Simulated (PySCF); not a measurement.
Species: PXZ-benzophenone `O=C(c1ccccc1)c1ccc(N2c3ccccc3Oc3ccccc32)cc1`, charge 0, multiplicity 1, gas phase. Level: ωB97X-D3(BJ)/def2-SVP // GFN2-xTB (PySCF).  1 Ha = 27.2114 eV.

| state (all at the geometry of the parent) | total energy (Ha) |
|---|---|
| parent, N electrons | -1167.77452 |
| N − 1 electrons | -1167.52645 |
| N + 1 electrons | -1167.78550 |

The lowest singlet excitation (Tamm–Dancoff, same level and geometry) is 4.00 eV; the HOMO lies at -7.24 eV against the vacuum level. Excitations are Tamm–Dancoff values on a coarser integration grid. The basis has no diffuse functions, so Rydberg states are missing or too high.

Q: Work out the vertical ionisation energy, the vertical electron affinity and the fundamental gap. How much is the lowest singlet exciton bound, and how far is −ε(HOMO) from the ionisation energy?

A: IE = E(N − 1) − E(N) = 0.24807 Ha = 6.75 eV. EA = E(N) − E(N + 1) = 0.01098 Ha = 0.30 eV. Both are measured against an electron at rest far away. Fundamental gap IE − EA = 6.45 eV. The basis has no diffuse functions, which puts the anion too high, so the affinity is too small and the gap too large. Exciton binding = fundamental gap − S1 = 6.45 − 4.00 = 2.45 eV for the lone molecule; screening in a film lowers it. IE − (−ε(HOMO)) = 6.75 − 7.24 = -0.49 eV, which is zero for the exact functional.
